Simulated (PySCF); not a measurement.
hexafluoroethane (C2F6), singlet, at a GFN2-xTB geometry.

PySCF was given this input:
```python
from pyscf import gto, scf, dft

mol = gto.M(
    atom='''
F     1.404115   -0.282840   -1.021312
C     0.767125   -0.061688    0.122481
F     1.243441    1.055497    0.659089
F     1.026413   -1.068100    0.948818
C    -0.767125    0.061688   -0.122481
F    -1.026413    1.068100   -0.948818
F    -1.243441   -1.055497   -0.659089
F    -1.404115    0.282840    1.021312
''',
    basis='6-31g',
    charge=0,
    spin=0,
    verbose=4,
)

mf = dft.RKS(mol)
mf.xc = 'm06l'
mf.kernel()
```

Task: What number of basis functions does M06L/6-31G (PySCF) give?

Result: 72

Task: Give the dipole moment at the level M06L/6-31G.

Result: 0.00 D

Task: Estimate the Mulliken (on the basis functions themselves) charges in atom order that M06L/6-31G returns for this input.

Result: F1 -0.27, C2 0.82, F3 -0.27, F4 -0.27, C5 0.82, F6 -0.27, F7 -0.27, F8 -0.27

Task: Roughly what does it cost on one core?

Result: about 13 core-seconds (a rough figure).
